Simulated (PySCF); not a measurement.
**Structure revision by computed shifts**

A compound C$_{6}$H$_{7}$ClOSi gives the data below (simulated from a calculation) and was assigned the structure `CC(=O)C1=CC=C(Cl)[SiH2]1`.

¹³C{¹H} NMR (computed): δ 174.4 (C), 156.4 (C), 145.1 (CH), 97.0 (CH), 84.0 (C), -8.3 (CH3).

¹H NMR (600 MHz, computed): δ 7.91 (t, 1H), 4.54 (m, 2H), 3.22 (s, 1H), 0.36 (t, 3H).

PySCF calculation with shielding tensors at PBE0/pcSseg-1 (GIAO) and geometry from GFN2-xTB; a single conformation, non-relativistic, fast rotation and ring inversion assumed for equivalent nuclei, in vacuum.

Scale: ¹H and ¹³C against TMS (reference shieldings calculated alike).

Q: Compare with the shifts computed for the proposed structure, pairing carbons in order of shift.

A: Mapped SMILES: `[CH3:1][C:2](=[O:3])[C:4]1=[CH:5][CH:6]=[C:7]([Cl:8])[SiH2:9]1`; H(Xn) means a hydrogen on atom n.

```json
{"atom": "C2", "computed for proposal": "200.3", "given list": "174.4", "difference": "+25.9"}
{"atom": "C7", "computed for proposal": "168.4", "given list": "156.4", "difference": "+12.0"}
{"atom": "C5", "computed for proposal": "158.5", "given list": "145.1", "difference": "+13.4"}
{"atom": "C6", "computed for proposal": "149.3", "given list": "97.0", "difference": "+52.3"}
{"atom": "C4", "computed for proposal": "148.2", "given list": "84.0", "difference": "+64.2"}
{"atom": "C1", "computed for proposal": "26.8", "given list": "-8.3", "difference": "+35.1"}
```

The rms difference is 38.9 ppm and the largest +64.2 ppm at C4 (α carbon of a C=C–C=O unit). The proposal doesn't fit.

Q: Which isomer fits?

A: SMILES O=C(C#C)/C(Cl)=C/[SiH2]C.

- Carbon types of the structure: 3 × C, 2 × CH, 1 × CH3, leaving 2 H on heteroatoms.
- δC 156.4: α carbon of a C=C–C=O unit; the olefinic region.
- δC 145.1: β carbon of a C=C–C=O unit; conjugation with the carbonyl draws π density from the β position.
- δC 97.0: terminal alkyne carbon; the triple bond shields along its axis, which puts it between sp3 and sp2 carbons.
- δC 84.0: alkyne carbon; the triple bond shields along its axis, which puts it between sp3 and sp2 carbons.

The data come from this structure; uniqueness wasn't tested.

Carbons that carry Cl, above all several Cl atoms, come out too deshielded, partly because spin–orbit coupling is missing. Shifts are as computed. Against solution values, carbons near 30 ppm lie about +3 ppm off and those near 130 ppm about +5 ppm; carbons on Cl a further +6 ppm. Of 1211 compounds with measured shifts, 218 miss one by over three times the rms of a fit or turn the order of signals round; such compounds aren't used in these exercises. Multiplicities follow the n + 1 count of equivalent neighbours, as no J values were calculated; m marks all less simple cases, F and P coupling included.

Run times: of two timed runs behind this (PBE0/pcSseg-1 NMR shielding; inputs of 16 atoms), the shorter needed 53 s of wall time and the longer 65 s, on one thread of Arm Neoverse N1 or Intel Xeon Platinum 8259CL. The hosts were shared with other jobs.
